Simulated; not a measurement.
Cu(C2H4)(CN) (C3H4CuN), relaxed as a singlet with RKS r2SCAN-D4/def2-SVP, starting from the GFN2-xTB geometry. Force threshold 0.02 eV/Å.

Start:

```xyz
9

Cu   -0.5055    0.4500   -0.6249
C    -0.6510   -1.0862    0.5810
C     0.6036   -0.5254    0.7335
H    -1.4104   -0.9129    1.3427
H    -0.7555   -2.0139    0.0195
H     1.4656   -0.9302    0.2285
H     0.8216    0.1592    1.5369
C     0.0752    1.9663   -1.5959
N     0.3563    2.8930   -2.2213
```

```json
{"step": "1", "energy (eV)": "-49293.4355", "largest force component (eV/Å)": "2.110", "SCF passes": "31"}
{"step": "2", "energy (eV)": "-49293.5506", "largest force component (eV/Å)": "0.711", "SCF passes": "34"}
{"step": "3", "energy (eV)": "-49293.6198", "largest force component (eV/Å)": "0.843", "SCF passes": "40"}
{"step": "4", "energy (eV)": "-49293.6583", "largest force component (eV/Å)": "0.677", "SCF passes": "39"}
{"step": "5", "energy (eV)": "-49293.6745", "largest force component (eV/Å)": "0.188", "SCF passes": "33"}
{"step": "6", "energy (eV)": "-49293.6752", "largest force component (eV/Å)": "0.062", "SCF passes": "33"}
{"step": "7", "energy (eV)": "-49293.6758", "largest force component (eV/Å)": "0.006", "SCF passes": "34"}
```

Force components are those of the run's own axes.

End:

Cartesian coordinates in Å:
```
Cu -0.024 0.596 -0.506
C -0.617 -1.045 0.563
C 0.666 -0.705 0.913
H -1.478 -0.699 1.148
H -0.817 -1.813 -0.194
H 1.532 -1.190 0.445
H 0.871 -0.076 1.787
C -0.057 2.017 -1.702
N -0.075 2.913 -2.454
```

By distances, no bond broke or formed. The bond that changes most is Cu1–C2, from 1.96 to 2.05 Å (atoms count from 1).

No frequencies were taken in this run, so the end may be a saddle point.

Hardware: 4 threads of Arm Neoverse V2 on a shared host. Wall time 15 s.
